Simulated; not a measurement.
C2HFZn (`C#[C][Zn][F]`) at its PBE0-D4/def2-TZVP geometry, where that method's forces vanish. The species carries charge 0 and has multiplicity 1.

```xyz
5

C    -0.8351    1.3391   -0.2498
C    -0.2039    0.3267   -0.0610
Zn    0.7608   -1.2202    0.2276
F     1.6705   -2.6786    0.4996
H    -1.3924    2.2330   -0.4164
```

Q: What forces (eV/Å) does B3LYP-D4/def2-TZVPP give on these atoms in the Gaussian-basis code of the program? (Estimate.)

A: Computed: 
```
C1  -0.046  0.074 -0.014
C2  -0.065  0.105 -0.019
Zn3 -0.040  0.064 -0.012
F4   0.095 -0.153  0.028
H5   0.056 -0.090  0.017
```

B3LYP here is the variant with VWN-RPA as its local correlation; programs differ in this.

Wall-clock time of a run on this molecule: PBE0-D4/def2-TZVP vibrational analysis, 67 s. It ran on 2 threads of Arm Neoverse V1. Shared host; development build.
